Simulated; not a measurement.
A nudged elastic band was laid between two geometries of CH₄FNOSi (9 atoms, charge 0, multiplicity 1).

Level of theory: RKS PBE-D4/STO-3G.

```yaml
movable_images: 9
climbing_image: yes
spring: 5.0 eV/Å²
optimiser: quadratic models (default)
start_path: IDPP
force_threshold: 0.05 eV/Å
iteration_limit: 50
end_points: relaxed
```

Initial state:

```xyz
9
Properties=species:S:1:pos:R:3
N -0.207 0.513 1.311
C 0.863 -0.066 0.558
O 2.065 -0.221 0.912
Si -0.097 -0.549 -1.087
F -1.500 0.362 -0.764
H 0.021 1.215 2.060
H -1.024 0.708 0.604
H 0.471 -0.063 -2.346
H -0.503 -1.945 -1.265
```

Final state:

```xyz
9
Properties=species:S:1:pos:R:3
N 0.004 0.928 1.080
C 0.826 -0.139 0.597
O 1.863 -0.621 1.133
Si -0.102 -0.556 -1.083
F -1.520 0.323 -0.741
H -0.929 0.896 0.502
H -0.030 1.111 2.116
H 0.460 -0.033 -2.331
H -0.483 -1.955 -1.291
```

Problem. Which bonds break or form, and what moves?

Solution. No bond is made or broken. The dihedral H6–N1–C2–Si4 goes from -155 to 15°. The two ends are copies of one structure, up to a mirror image or an exchange of like atoms.

Problem. What energy profile does the band end with?

Solution. It converged. The highest image is number 5 of 0 to 10, 0.90 eV above the ends, which have the same energy within 2 meV. A vibrational analysis at the climbing image gives one clearly imaginary mode, 399i cm⁻¹: a first-order saddle point. Limits of this set-up: minimal basis.

| image | path coordinate (Å) | energy (eV) | dihedral H6–N1–C2–Si4 (°) |
| --- | --- | --- | --- |
| 0 | 0.00 | 0.00 | -155 |
| 1 | 0.41 | 0.06 | -135 |
| 2 | 0.82 | 0.32 | -111 |
| 3 | 1.23 | 0.62 | -92 |
| 4 | 1.65 | 0.82 | -71 |
| 5 | 2.06 | 0.90 | -50 |
| 6 | 2.46 | 0.83 | -31 |
| 7 | 2.87 | 0.63 | -14 |
| 8 | 3.28 | 0.34 | 0 |
| 9 | 3.68 | 0.07 | 9 |
| 10 | 4.09 | 0.00 | 15 |

Problem. What is the geometry of the highest image?

Solution. 
```xyz
9
Properties=species:S:1:pos:R:3:forces:R:3
N -0.101 0.532 1.706 0.00 0.00 0.00
C 0.697 -0.286 0.626 0.01 0.00 0.00
O 1.746 -0.882 0.973 0.00 0.00 0.00
Si -0.049 -0.286 -1.184 0.00 0.00 0.00
F -1.448 0.603 -1.149 0.00 0.00 0.00
H -0.231 1.473 1.186 0.00 0.00 0.00
H -1.101 0.145 1.548 0.00 0.00 0.00
H 0.909 0.315 -2.117 0.00 0.00 0.00
H -0.334 -1.661 -1.606 0.00 0.00 0.00
```

Problem. What are the harmonic wavenumbers there?

Solution. 399i, 13, 112, 338, 362, 396, 607, 622, 768, 846, 907, 976, 1053, 1099, 1224, 1759, 1817, 2509, 2551, 3263, 3431 cm⁻¹.

Time of the run: 2.5 min on 1 thread of Arm Neoverse V2 (shared host), peak memory 0.2 GiB.
